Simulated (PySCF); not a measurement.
**Finite-field polarisability of Sr⁺ (strontium, charge +1)**

[Kr] 5s1, 2S determinant. Calculation: PySCF 2.14, in ANO-RCC-VTZP; the spin-free X2C one-electron Hamiltonian (Gaussian nucleus). Frozen: [Ar] 3d10. Energy changes in a uniform field (μhartree):

| axis | F (au) | HF | MP2 | CCSD | CCSD(T) |
| --- | --- | --- | --- | --- | --- |
| x | 0.0013 | -101.139 | -74.061 | -81.733 | -79.992 |
| x | 0.0026 | -404.529 | -296.510 | -327.015 | -320.065 |

Q: Derive α along x at CCSD(T) from the two fields.

A: With ΔE = −αF²/2 − γF⁴/24, α = −(16 ΔE(F) − ΔE(2F))/(6F²) = 94.65 bohr³.

Q: And the mean polarisability at each level?

A: HF 119.7, MP2 87.62, CCSD 96.72, CCSD(T) 94.65 bohr³.

The basis has no added diffuse functions, which lowers α.
